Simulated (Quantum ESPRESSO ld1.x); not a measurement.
Results of a calculation; reference values are marked as such.
Species: U I. Configuration: [Rn] 5f3 6d1 7s2.

Code: ld1.x of Quantum ESPRESSO 7.5. Model: scalar-relativistic Kohn-Sham, PW91, spin-unpolarised, spherical densities, point nucleus.

Energy parts (eV):
| part | energy |
|---|---|
| total | -761410.7 |
| kinetic | 896723.8 |
| electron-nucleus | -1928561.9 |
| Hartree | 283328.2 |
| exchange-correlation | -12900.6 |

Orbitals (lengths in bohr, moments of r in powers of bohr; <r^-3> diverges for s and p1/2; r(max) is where P^2 peaks):
| orbital | occ. | eigenvalue (eV) | <r> | <r^-3> | r(max) |
|---|---|---|---|---|---|
| 1s | 2 | -116119 | 0.01363 | - | 0.0081 |
| 2s | 2 | -21711.3 | 0.05726 | - | 0.048 |
| 2p | 6 | -18024.7 | 0.05340 | 47550 | 0.041 |
| 3s | 2 | -5481.68 | 0.1478 | - | 0.136 |
| 3p | 6 | -4458.90 | 0.1521 | 11530 | 0.140 |
| 3d | 10 | -3574.80 | 0.1383 | 1281 | 0.114 |
| 4s | 2 | -1396.90 | 0.3201 | - | 0.303 |
| 4p | 6 | -1063.00 | 0.3449 | 3031 | 0.326 |
| 4d | 10 | -727.991 | 0.3580 | 306.7 | 0.328 |
| 4f | 14 | -372.886 | 0.3546 | 68.45 | 0.287 |
| 5s | 2 | -310.385 | 0.6668 | - | 0.633 |
| 5p | 6 | -207.267 | 0.7512 | 715.9 | 0.702 |
| 5d | 10 | -99.0133 | 0.8831 | 58.86 | 0.798 |
| 5f | 3 | -3.3779 | 1.499 | 5.408 | 1.06 |
| 6s | 2 | -47.9157 | 1.470 | - | 1.35 |
| 6p | 6 | -23.2762 | 1.820 | 114.4 | 1.61 |
| 6d | 1 | -2.3669 | 3.284 | 3.595 | 2.41 |
| 7s | 2 | -4.2773 | 4.055 | - | 3.48 |
| 7p | 0 | -1.1871 | 6.161 | 7.000 | 4.94 |

The highest occupied level is 6d at -2.367 eV. Summed over all electrons, <r^2> = 104.7 bohr^2, which gives a Langevin (diamagnetic) susceptibility term of -82.9 x 10^-6 cm^3/mol. For comparison, the ionisation energy in NIST's Atomic Spectra Database is 6.194 eV (measured). In exact Kohn-Sham theory the highest level is minus the ionisation energy, but local and semilocal functionals leave it too shallow, through self-interaction and a potential that decays too fast; potentials with the right tail come closer.

Beside tabulated values, note that spin-unpolarised runs miss the spin-polarisation part of the exchange energy of open shells, and scalar-relativistic runs lack spin-orbit coupling.

The run behind this took 3.3 s of wall time on one thread (processor not recorded).
